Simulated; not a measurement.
Nudged elastic band run: CH5GaO2

input.yaml

```yaml
crystal:
  periodic: [false, false, false]
  atoms:
    - { symbol: C, position_ang: [-0.1497, 1.48351, -0.512048] }
    - { symbol: O, position_ang: [0.259505, 0.231291, -0.952853] }
    - { symbol: Ga, position_ang: [0.326604, -1.319608, -0.124294] }
    - { symbol: O, position_ang: [-0.245363, -1.277102, 1.553015] }
    - { symbol: H, position_ang: [0.696854, 2.175316, -0.487926] }
    - { symbol: H, position_ang: [-0.589461, 1.456332, 0.489092] }
    - { symbol: H, position_ang: [-0.894851, 1.896592, -1.196738] }
    - { symbol: H, position_ang: [0.849727, -2.588715, -0.850294] }
    - { symbol: H, position_ang: [-0.253306, -2.057607, 2.082046] }
basis:
  gaussian: { orbitals: def2-SVP }
hamiltonian:
  xc: hf
neb:
  order_check: false
  images: 7
  f_tol: 0.05
  max_iterations: 60
  final_atoms:
    - { symbol: C, position_ang: [-0.13694101, 1.48832117, -0.51250671] }
    - { symbol: O, position_ang: [0.31482613, 0.24384078, -0.93068994] }
    - { symbol: Ga, position_ang: [0.34035926, -1.31448197, -0.11216175] }
    - { symbol: O, position_ang: [-0.30447658, -1.29753779, 1.53878936] }
    - { symbol: H, position_ang: [-1.22886054, 1.52582039, -0.44913355] }
    - { symbol: H, position_ang: [0.18095484, 2.24646926, -1.23095689] }
    - { symbol: H, position_ang: [0.25865792, 1.76770437, 0.4684541] }
    - { symbol: H, position_ang: [0.90079538, -2.57421503, -0.82775236] }
    - { symbol: H, position_ang: [-0.32530638, -2.08591219, 2.05595775] }
  initial_path:
    images:
      - { positions_ang: [[-0.1497, 1.48351, -0.512048], [0.259505, 0.231291, -0.952853], [0.326604, -1.319608, -0.124294], [-0.245363, -1.277102, 1.553015], [0.696854, 2.175316, -0.487926], [-0.589461, 1.456332, 0.489092], [-0.894851, 1.896592, -1.196738], [0.849727, -2.588715, -0.850294], [-0.253306, -2.057607, 2.082046]] }
      - { positions_ang: [[-0.12748815, 1.50892045, -0.5201813], [0.29933533, 0.23774257, -0.87030599], [0.33462752, -1.31961886, -0.07503928], [-0.33552475, -1.37723467, 1.53001076], [0.52880445, 2.14583545, -0.74780844], [-0.31694186, 1.63684914, 0.41236554], [-0.94926768, 1.81263279, -0.95901585], [0.95396992, -2.48826647, -0.82691248], [-0.38750577, -2.1568514, 2.05688704]] }
      - { positions_ang: [[-0.1052763, 1.5343309, -0.5283146], [0.33916566, 0.24419413, -0.78775897], [0.34265104, -1.31962971, -0.02578456], [-0.4256865, -1.47736734, 1.50700653], [0.36075489, 2.1163549, -1.00769089], [-0.04442272, 1.81736629, 0.33563907], [-1.00368437, 1.72867357, -0.72129369], [1.05821285, -2.38781793, -0.80353097], [-0.52170555, -2.25609581, 2.03172808]] }
      - { positions_ang: [[-0.08306445, 1.55974135, -0.5364479], [0.37899599, 0.2506457, -0.70521196], [0.35067455, -1.31964057, 0.02347017], [-0.51584825, -1.57750001, 1.48400229], [0.19270534, 2.08687435, -1.26757333], [0.22809643, 1.99788343, 0.25891261], [-1.05810105, 1.64471436, -0.48357154], [1.16245577, -2.2873694, -0.78014945], [-0.65590532, -2.35534021, 2.00656912]] }
      - { positions_ang: [[-0.0608526, 1.5851518, -0.5445812], [0.41882632, 0.25709727, -0.62266495], [0.35869807, -1.31965142, 0.07272489], [-0.60601, -1.67763268, 1.46099806], [0.02465579, 2.0573938, -1.52745577], [0.50061557, 2.17840057, 0.18218614], [-1.11251774, 1.56075515, -0.24584939], [1.2666987, -2.18692086, -0.75676793], [-0.7901051, -2.45458462, 1.98141015]] }
      - { positions_ang: [[-0.0798747, 1.56094414, -0.53656258], [0.39282627, 0.25378314, -0.6996712], [0.35411337, -1.31835906, 0.02650323], [-0.53062665, -1.58260896, 1.48044588], [-0.28872329, 1.92450045, -1.25787521], [0.42070038, 2.19541774, -0.17109962], [-0.76972382, 1.61249245, -0.06727352], [1.17522287, -2.2837444, -0.77451404], [-0.67390542, -2.36241651, 2.00004705]] }
      - { positions_ang: [[-0.09889681, 1.53673649, -0.52854396], [0.36682622, 0.25046902, -0.77667744], [0.34952866, -1.3170667, -0.01971843], [-0.45524329, -1.48758524, 1.49989371], [-0.60210238, 1.7916071, -0.98829466], [0.3407852, 2.21243492, -0.52438537], [-0.42692991, 1.66422976, 0.11130236], [1.08374704, -2.38056794, -0.79226015], [-0.55770574, -2.2702484, 2.01868395]] }
      - { positions_ang: [[-0.11791891, 1.51252883, -0.52052533], [0.34082618, 0.2471549, -0.85368369], [0.34494396, -1.31577433, -0.06594009], [-0.37985994, -1.39256152, 1.51934153], [-0.91548146, 1.65871375, -0.7187141], [0.26087002, 2.22945209, -0.87767113], [-0.084136, 1.71596707, 0.28987823], [0.99227121, -2.47739148, -0.81000626], [-0.44150606, -2.17808029, 2.03732085]] }
      - { positions_ang: [[-0.13694101, 1.48832117, -0.51250671], [0.31482613, 0.24384078, -0.93068994], [0.34035926, -1.31448197, -0.11216175], [-0.30447658, -1.29753779, 1.53878936], [-1.22886054, 1.52582039, -0.44913355], [0.18095484, 2.24646926, -1.23095689], [0.25865792, 1.76770437, 0.4684541], [0.90079538, -2.57421503, -0.82775236], [-0.32530638, -2.08591219, 2.05595775]] }
```

Run as:

```bash
$ dft run input.yaml --threads 1 --pin off --max-ram 2048MiB --backend cpu --events-out ev --progress --plain --runs-dir out
```

Output, in part (warnings, iteration lines, the closing report on the highest movable image, with atoms numbered from 0):

```
NEB end point (image 0): max|allowed force component| = 5.603e-3 eV/Å (the criterion of neb.relax_end_points is 1.000e-2)
NEB end point (image 8): max|allowed force component| = 7.841e-3 eV/Å (the criterion of neb.relax_end_points is 1.000e-2)
NEB iter   1: max|band force component| = 3.585e1 eV/Å  barrier→ = 13.7501 eV  barrier← = 13.7437 eV  Δτ_max = 0.1987 Å  (276 SCF iters)
NEB iter   2: max|band force component| = 1.299e1 eV/Å  barrier→ = 4.0147 eV  barrier← = 4.0082 eV  Δτ_max = 0.1463 Å  (217 SCF iters)
NEB iter   3: max|band force component| = 5.214e0 eV/Å  barrier→ = 1.3628 eV  barrier← = 1.3564 eV  Δτ_max = 0.1965 Å  (229 SCF iters)
NEB iter   4: max|band force component| = 1.840e0 eV/Å  barrier→ = 0.3077 eV  barrier← = 0.3013 eV  Δτ_max = 0.1975 Å  (233 SCF iters)
NEB iter   5: max|band force component| = 6.232e-1 eV/Å  barrier→ = 0.0511 eV  barrier← = 0.0447 eV  Δτ_max = 0.0679 Å  (229 SCF iters)
NEB iter   6: max|band force component| = 2.710e-1 eV/Å  barrier→ = 0.0107 eV  barrier← = 0.0043 eV  CI = image 5  Δτ_max = 0.0387 Å  (236 SCF iters)
NEB iter   7: max|band force component| = 1.770e-1 eV/Å  barrier→ = 0.0072 eV  barrier← = 0.0008 eV  CI = image 3  Δτ_max = 0.0313 Å  (240 SCF iters)
NEB iter   8: max|band force component| = 6.195e-2 eV/Å  barrier→ = 0.0070 eV  barrier← = 0.0005 eV  CI = image 3  Δτ_max = 0.0227 Å  (221 SCF iters)
NEB iter   9: max|band force component| = 4.139e-2 eV/Å  barrier→ = 0.0070 eV  barrier← = 0.0005 eV  CI = image 3  Δτ_max = 0.0000 Å  (427 SCF iters)
Total energy: -57508.40605748 eV, -2113.3949420147 hartree
Atom 0 at    -0.097005     1.495261    -0.498783 Å, force    -0.000408     0.000794    -0.001165 eV/Å
Atom 1 at     0.469226     0.278470    -0.854887 Å, force     0.000678    -0.001686     0.000017 eV/Å
Atom 2 at     0.407536    -1.298049    -0.073188 Å, force    -0.000126     0.002488    -0.000639 eV/Å
Atom 3 at    -0.537170    -1.347310     1.425694 Å, force     0.002364    -0.003166    -0.000440 eV/Å
Atom 4 at     0.163509     2.245415    -1.247962 Å, force     0.000491     0.000222     0.000167 eV/Å
Atom 5 at     0.264375     1.850560     0.471098 Å, force     0.000866    -0.000267     0.000646 eV/Å
Atom 6 at    -1.188562     1.442192    -0.443106 Å, force    -0.002159     0.000084     0.000643 eV/Å
Atom 7 at     1.142812    -2.517573    -0.693498 Å, force     0.000443    -0.000625     0.000159 eV/Å
Atom 8 at    -0.624712    -2.148956     1.914631 Å, force    -0.002149     0.002157     0.000610 eV/Å
Dipole moment:    -0.000247    -0.312585     0.137326 e Å
```

The forces met the threshold. A structure lower than the last end lies on the path between it and the top, so the climb from that side starts below the end, which may itself be a saddle point or a shallow side well. The top lies less than 8 meV above the higher end, about what the thresholds resolve: that end is a shoulder or a very shallow well. A vibrational analysis at the climbing image gives one clearly imaginary mode, 55i cm⁻¹: a first-order saddle point.

Final band (atoms are numbered from 1 in the order of the input):

```tsv
image	path coordinate (Å)	energy (eV)	dihedral H7–C1–O2–Ga3 (°)
0	0.00	0.000	-127
1	0.60	0.001	-104
2	1.20	0.005	-81
3	1.80	0.007	-60
4	2.39	0.005	-38
5	2.97	0.001	-15
6	3.56	0.001	8
7	4.15	0.003	28
8	4.74	0.006	50
```

Run time: 2.7 min on 1 CPU thread of a shared host.
